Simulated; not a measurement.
All-electron atom: Es in [Rn] 5f11 7s2. All-electron calculation, Dirac Kohn-Sham, BLYP, spin-unpolarised, spherical densities, point nucleus; open shells fill j = l - 1/2 first. Program: a radial shooting solver on a logarithmic mesh with Libxc functionals.

Normalised radial functions P(r) = r R(r) (large component), r in bohr:

```
   r/bohr * 5d5/2, o 7s1/2, + 5f7/2 (the largest magnitude, 1.24, reaches the edge; | marks zero, & curves that meet)
 0.002538                             &o
 0.003496                             &o
 0.004853                             &o
 0.006683                             &o
 0.009203                             &o
  0.01267                             &*
  0.01745                            o+*
  0.02423                            o+ *
  0.03337                            o+    *
  0.04595                            o|+      *
  0.06328                             |o+        *
  0.08784                             | o +       *
    0.121                             |o    *+
   0.1666                       *    o|         +
   0.2294             *            o  |          +
   0.3159                  *          o     +
   0.4386                        +    |  o     *
    0.604            +                |o                         *
   0.8318       +                 o   |                          *
    1.145          +             o    |              *
     1.59                +            |o   *
     2.19                      +      |*       o
    3.016                         +   *           o
    4.153                           + *          o
    5.719                            +*      o
    7.939                             &  o
    10.93                             &o
```

5d5/2: eigenvalue -124.96 eV, 2 radial nodes at r = 0.144, 0.385 bohr, <r> = 0.771 bohr, 90 % of the charge inside 1.12 bohr. 7s1/2: eigenvalue -3.943 eV, 6 radial nodes at r = 0.0134, 0.0561, 0.145, 0.315, 0.659, 1.54 bohr, <r> = 3.88 bohr, 90 % of the charge inside 5.79 bohr. 5f7/2: eigenvalue -3.240 eV, 1 radial node at r = 0.381 bohr, <r> = 1.20 bohr, 90 % of the charge inside 1.97 bohr.

Cost: the run behind this took 0.31 s (wall time) on one thread of Arm Neoverse N1. The host was shared, so the time is rough.
